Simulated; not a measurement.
Geometry (Å), basis def2-TZVP:
```xyz
4

B      0.04081    -0.05581     0.09113
H     -1.00451     0.19863    -0.59340
H      0.45813    -0.62651     1.02303
H      0.34234     0.70691    -0.88527
```

Output of a run of the program:

```
WARN dft: RAYON_NUM_THREADS=1 ignored (pool sized by the plan → 1); use --threads N
Functional definition: PBE0
integrals: 0.00 GiB planned
301 factors; their error is unknown
mean field: 0.09 GiB planned
mean field evaluation 1: about -710.2578 eV, gradient 1.1e1 eV
mean field evaluation 2: about -710.8665 eV, gradient 4.8e0 eV
mean field evaluation 4: about -711.0166 eV, gradient 7.9e-2 eV
mean field evaluation 8: about -711.0087 eV, gradient 8.3e-4 eV
mean field -711.00871602 eV, -26.1290883746 hartree, gradient 2.1e-5 eV, S^2 0.754183; 0 other end points of the search recorded, 0 dependent functions left out
reference -711.00874071 eV, -26.1290892822 hartree; 4, 3 occupied and 45, 46 virtual orbitals, 301 factors
Total energy: -711.00874071 eV, -26.1290892822 hartree
```

Task: Write an input that produces this run.

Result: Several could match; the one computed here: 
Input:
```yaml
crystal:
  periodic: [false, false, false]
  atoms:
    - {symbol: B, position_ang: [0.04080847, -0.05580682, 0.09112762]}
    - {symbol: H, position_ang: [-1.00450769, 0.19862766, -0.59340311]}
    - {symbol: H, position_ang: [0.45813034, -0.62650713, 1.02303099]}
    - {symbol: H, position_ang: [0.34233501, 0.70691356, -0.88526598]}
basis:
  gaussian:
    orbitals: def2-TZVP
hamiltonian:
  xc: {name: PBE0}
total_charge: 1
magnetization: {spin_polarized: true, initial_magnetization: 1}
```
